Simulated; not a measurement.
Reactions of `Cl[SiH](Cl)[O][GeH3]`.

Program: an electronic-structure code. Geometries: PBE0-D4/def2-TZVP. ΔE: electronic, gas phase. CBS: MP2 limit from def2 TZ/QZ plus the TZ coupled-cluster correction, frozen cores. This one scheme is used for every species. DFT in def2-TZVPP. B3LYP here is the variant with VWN-RPA as its local correlation; programs differ in this. For Ge outer-core shells are correlated without core-valence functions, which leaves a few kJ/mol of doubt a bond. Scalar relativity is left out up to krypton. One conformer a species, not always the lowest.

```
                                                                       reaction  CCSD(T)/CBS(def2) (kJ/mol)
             `Cl[SiH](Cl)[O][GeH3]` + GeH₄ → `Cl[SiH](Cl)[GeH3]` + `[OH][GeH3]`                         121
       `Cl[SiH](Cl)[O][GeH3]` + `O[SiH3]` → `[SiH3]O[SiH](Cl)Cl` + `[OH][GeH3]`                           5
          `Cl[SiH](Cl)[O][GeH3]` + `BNC=C` → `B[N]([GeH3])C=C` + `O[SiH](Cl)Cl`                           ?
               `Cl[SiH](Cl)[O][GeH3]` + `C=C` → `C=[CH][GeH3]` + `O[SiH](Cl)Cl`                           ?
    `Cl[SiH](Cl)[O][GeH3]` + `CO[SiH2]S` → `CO[SiH2][S][GeH3]` + `O[SiH](Cl)Cl`                         -11
                      `Cl[SiH](Cl)[O][GeH3]` + H₂ → `Cl[SiH2]Cl` + `[OH][GeH3]`                         117
                   `Cl[SiH](Cl)[O][GeH3]` + H₂S → `[SH][GeH3]` + `O[SiH](Cl)Cl`                           1
      `Cl[SiH](Cl)[O][GeH3]` + `CO[SiH3]` → `CO[SiH](Cl)Cl` + `[SiH3][O][GeH3]`                           3
                `Cl[SiH](Cl)[O][GeH3]` + `C=N` → `C=[N][GeH3]` + `O[SiH](Cl)Cl`                          45
`Cl[SiH](Cl)[O][GeH3]` + `C[SiH](C)C#N` → `C[SiH]([GeH3])C#N` + `CO[SiH](Cl)Cl`                           ?
```

Question: Fill in the missing values. (Best estimate.)

Answer: the program gave: `Cl[SiH](Cl)[O][GeH3]` + `BNC=C` → `B[N]([GeH3])C=C` + `O[SiH](Cl)Cl`: +41.4 kJ/mol; `Cl[SiH](Cl)[O][GeH3]` + `C=C` → `C=[CH][GeH3]` + `O[SiH](Cl)Cl`: +54.7 kJ/mol; `Cl[SiH](Cl)[O][GeH3]` + `C[SiH](C)C#N` → `C[SiH]([GeH3])C#N` + `CO[SiH](Cl)Cl`: +126.6 kJ/mol.

Largest T1 diagnostic: 0.013, for `BNC=C`.

Wall-clock times of runs on species here (2 to 13 atoms): PBE0-D4/def2-TZVPP single point (24 runs), 0.05 to 9 s each on 2 to 4 threads, plus one NVIDIA H100 GPU for 2 of the runs; PBE0-D4/def2-TZVP vibrational analysis (21 runs), 0.15 s to 5.5 min each on 2 to 4 threads, plus one NVIDIA H100 GPU for one of the runs. They ran on various AMD EPYC, Arm Neoverse and Intel Xeon processors (where recorded). Some hosts and some GPUs were shared, so the times are rough. The program was a development build.
